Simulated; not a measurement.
Neutral oganesson, 118 electrons, occupied as [Rn] 5f14 6d10 7s2 7p6 (a chosen configuration; the ground configuration is not known). Calculated with a radial shooting solver on a logarithmic mesh with Libxc functionals: Dirac Kohn-Sham, Wu-Cohen GGA, spin-unpolarised, spherical densities, point nucleus.

Normalised radial functions P(r) = r R(r) (large component), r in bohr:

r            6p3/2    7p3/2
0.0009489   0.0039   0.0012
0.001114    0.0052   0.0016
0.001296    0.0067   0.0021
0.001521    0.0089   0.0028
0.001785    0.0117   0.0037
0.002095    0.0153   0.0048
0.002458    0.0199   0.0063
0.002885    0.0259   0.0082
0.003386    0.0335   0.0106
0.003973    0.0431   0.0136
0.004662    0.0551   0.0174
0.005471    0.0699   0.0220
0.006421    0.0878   0.0276
0.007535    0.1090   0.0343
0.008772    0.1323   0.0416
0.01029     0.1596   0.0502
0.01208     0.1887   0.0594
0.01418     0.2176   0.0685
0.01664     0.2433   0.0766
0.01952     0.2613   0.0822
0.02291     0.2659   0.0836
0.02688     0.2503   0.0787
0.03155     0.2082   0.0654
0.03702     0.1354   0.0425
0.04345     0.0325   0.0100
0.05099    -0.0918  -0.0291
0.05983    -0.2186  -0.0690
0.06965    -0.3143  -0.0990
0.08174    -0.3554  -0.1117
0.09592    -0.3052  -0.0955
0.1126     -0.1532  -0.0472
0.1321      0.0754   0.0250
0.155       0.3137   0.0998
0.1819      0.4666   0.1468
0.2135      0.4468   0.1384
0.2505      0.2235   0.0655
0.294      -0.1420  -0.0509
0.345      -0.5015  -0.1619
0.4049     -0.6789  -0.2097
0.4751     -0.5584  -0.1585
0.5531     -0.1795  -0.0262
0.6491      0.3631   0.1483
0.7617      0.8589   0.2835
0.8939      1.1485   0.3160
1.049       1.1758   0.2229
1.231       0.9919   0.0284
1.445       0.7080  -0.2112
1.695       0.4311  -0.4328
1.989       0.2237  -0.5896
2.334       0.0981  -0.6604
2.74        0.0358  -0.6486
3.215       0.0107  -0.5729
3.743       0.0027  -0.4649
4.392       0.0005  -0.3381
5.154       0.0001  -0.2231
6.048       0.0000  -0.1341
7.098       0.0000  -0.0722
8.329       0.0000  -0.0340
9.775       0.0000  -0.0137

6p3/2: eigenvalue -96.258 eV, 4 radial nodes at r = 0.0454, 0.126, 0.277, 0.584 bohr, <r> = 1.06 bohr, 90 % of the charge inside 1.49 bohr. 7p3/2: eigenvalue -5.498 eV, 5 radial nodes at r = 0.0453, 0.125, 0.275, 0.567, 1.26 bohr, <r> = 2.97 bohr, 90 % of the charge inside 4.41 bohr.

Timing: the run behind this took 0.34 s on one thread (processor not recorded).
